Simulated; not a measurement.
The numbers below are computed, except where a source is named.
Neutral bohrium, configuration [Rn] 5f12.5 6d6 7s2 7p0.5 (fractional occupations, a model configuration).

Code: a radial shooting solver on a logarithmic mesh with Libxc functionals. Model: Dirac Kohn-Sham, PBE, spin-unpolarised, spherical densities, point nucleus; open shells fill j = l - 1/2 first.

Energy parts (eV):
| part | energy |
|---|---|
| total | -1139709.23 |
| kinetic | 1575185.97 |
| electron-nucleus | -3108616.56 |
| Hartree | 411181.92 |
| exchange-correlation | -17460.56 |

Orbitals (lengths in bohr, moments of r in powers of bohr; <r^-3> diverges for s and p1/2; r(max) is where P^2 peaks):
| orbital | occ. | eigenvalue (eV) | <r^4> | <r> | <r^-3> | r(max) | small-component weight |
|---|---|---|---|---|---|---|---|
| 1s1/2 | 2 | -170177.1 | 8.184e-08 | 0.01063 | - | 0.005883 | 1.85e-01 |
| 2s1/2 | 2 | -33830.00 | 0.00001016 | 0.04373 | - | 0.03761 | 4.51e-02 |
| 2p1/2 | 2 | -32728.50 | 5.511e-06 | 0.03450 | - | 0.02535 | 4.52e-02 |
| 2p3/2 | 4 | -24308.24 | 0.00001446 | 0.04706 | 62070 | 0.03652 | 3.52e-02 |
| 3s1/2 | 2 | -8944.256 | 0.0003646 | 0.1153 | - | 0.1077 | 1.58e-02 |
| 3p1/2 | 2 | -8453.569 | 0.0003008 | 0.1074 | - | 0.09869 | 1.57e-02 |
| 3p3/2 | 4 | -6438.058 | 0.0006036 | 0.1297 | 16500 | 0.1205 | 1.27e-02 |
| 3d3/2 | 4 | -5729.084 | 0.0003671 | 0.1109 | 2978 | 0.09143 | 1.26e-02 |
| 3d5/2 | 6 | -5366.993 | 0.0004404 | 0.1171 | 2062 | 0.09687 | 1.20e-02 |
| 4s1/2 | 2 | -2489.850 | 0.006940 | 0.2480 | - | 0.2386 | 6.05e-03 |
| 4p1/2 | 2 | -2261.493 | 0.006826 | 0.2445 | - | 0.2337 | 5.93e-03 |
| 4p3/2 | 4 | -1697.906 | 0.01250 | 0.2860 | 4726 | 0.2740 | 4.79e-03 |
| 4d3/2 | 4 | -1358.108 | 0.01207 | 0.2780 | 827.1 | 0.2601 | 4.56e-03 |
| 4d5/2 | 6 | -1263.266 | 0.01403 | 0.2894 | 553.4 | 0.2707 | 4.32e-03 |
| 4f5/2 | 6 | -816.2253 | 0.01203 | 0.2695 | 148.0 | 0.2230 | 3.97e-03 |
| 4f7/2 | 8 | -788.8807 | 0.01290 | 0.2749 | 135.2 | 0.2275 | 3.87e-03 |
| 5s1/2 | 2 | -618.9381 | 0.1051 | 0.4956 | - | 0.4790 | 2.21e-03 |
| 5p1/2 | 2 | -521.4244 | 0.1181 | 0.5072 | - | 0.4864 | 2.10e-03 |
| 5p3/2 | 4 | -366.0584 | 0.2167 | 0.5907 | 1296 | 0.5637 | 1.65e-03 |
| 5d3/2 | 4 | -228.2412 | 0.3023 | 0.6319 | 201.2 | 0.5875 | 1.41e-03 |
| 5d5/2 | 6 | -205.6956 | 0.3559 | 0.6581 | 131.9 | 0.6101 | 1.32e-03 |
| 5f5/2 | 6 | -46.9028 | 1.004 | 0.8030 | 24.02 | 0.6756 | 8.88e-04 |
| 5f7/2 | 6.5 | -42.6337 | 1.119 | 0.8228 | 21.49 | 0.6890 | 8.51e-04 |
| 6s1/2 | 2 | -104.1479 | 2.047 | 1.039 | - | 0.9679 | 6.15e-04 |
| 6p1/2 | 2 | -71.5798 | 2.935 | 1.126 | - | 1.029 | 5.21e-04 |
| 6p3/2 | 4 | -42.1183 | 6.586 | 1.369 | 228.1 | 1.227 | 3.54e-04 |
| 6d3/2 | 4 | -7.5928 | 36.14 | 1.941 | 18.98 | 1.536 | 1.75e-04 |
| 6d5/2 | 2 | -5.5892 | 54.10 | 2.113 | 11.18 | 1.634 | 1.48e-04 |
| 7s1/2 | 2 | -8.2059 | 118.6 | 2.764 | - | 2.351 | 8.27e-05 |
| 7p1/2 | 0.5 | -2.7597 | 463.2 | 3.707 | - | 2.913 | 4.33e-05 |
| 7p3/2 | 0 | -1.0922 | 1986 | 5.230 | 10.36 | 3.959 | 2.00e-05 |

The highest occupied level is 7p1/2 at -2.760 eV. The density falls to 0.001 e/bohr^3 at r = 4.71 bohr. Summed over all electrons, <r^2> = 87.57 bohr^2, which gives a Langevin (diamagnetic) susceptibility term of -69.4 x 10^-6 cm^3/mol.

Timing: the run behind this took 0.47 s on one thread (processor not recorded).
